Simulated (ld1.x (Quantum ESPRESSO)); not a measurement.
**Re (Z = 75) TM: all-electron and pseudo phase curves**

| Quantity | Value |
| --- | --- |
| Element | rhenium |
| Generator | ld1.x (Quantum ESPRESSO) 7.5 |
| Type | norm-conserving Troullier–Martins (Kleinman–Bylander form) |
| Functional | LDA (PZ) |
| Relativity | scalar-relativistic |
| Frozen core | [Xe] 4f14 |
| Valence charge | 7 |
| Reference configuration | 5d5 6s2 6p0 |
| Partial waves | 6s (bound): rc 2.05 bohr; 6p (bound, empty): rc 2.55 bohr; 5d (bound): rc 1.85 bohr |
| Local potential | all-electron potential smoothed inside 1.90 bohr (lloc = -1) |
| Core correction | a·sin(br)/r model core inside 1.40 bohr |

The phase is arctan(r·u′/u) with u = r·R(r), unwrapped; energies in Ry, scanned from -2 to 5 Ry. A pole is an energy at which the radial function vanishes at the test radius. The pseudo phase is shifted by a multiple of π to meet the all-electron one at the reference energy, and phase errors are pseudo minus all-electron; the curves can meet again beyond the range given. Levels narrower than the energy grid can be missing from the lists of poles.

```
channel  radius (bohr)  reference energy (Ry)  poles, all-electron  poles, pseudo  unbroken range about the reference energy with phases within 0.05 rad  phase error 1 Ry above the reference energy (rad)
      s           2.76                  -0.45                 1.54           1.48                                                              below 3.0                                             -0.002
      p           2.76                  -0.11                 3.10    -0.31, 3.25                                                            -0.3 to 0.3                                             +0.089
      d           2.76                  -0.41                 0.03           0.03                                                        the whole range                                             -0.000
```

Note: ghost states, extra bound levels that the all-electron valence spectrum of the same l lacks: s at -46.1 eV, p at -4.4 eV. A true bound ghost makes a file unfit for plane-wave use.

Phases in the d channel:

```
E (Ry)  all-electron  pseudo
 -2.00         1.289   1.289
 -1.76         1.262   1.262
 -1.52         1.223   1.223
 -1.28         1.164   1.164
 -1.04         1.054   1.054
 -0.80         0.777   0.777
 -0.56        -0.257  -0.257
 -0.32        -1.244  -1.244
 -0.08        -1.512  -1.512
  0.16        -1.627  -1.627
  0.40        -1.698  -1.698
  0.64        -1.754  -1.755
  0.88        -1.807  -1.808
  1.12        -1.865  -1.865
  1.36        -1.933  -1.935
  1.60        -2.026  -2.028
  1.84        -2.163  -2.167
  2.08        -2.389  -2.396
  2.32        -2.783  -2.798
  2.56        -3.354  -3.375
  2.80        -3.847  -3.863
  3.04        -4.139  -4.150
  3.28        -4.308  -4.315
  3.52        -4.413  -4.418
  3.76        -4.484  -4.489
  4.00        -4.536  -4.540
  4.24        -4.575  -4.579
  4.48        -4.607  -4.610
  4.72        -4.633  -4.636
  4.96        -4.654  -4.658
```

Run time: the run behind this took 1.8 s on one thread (processor not recorded).
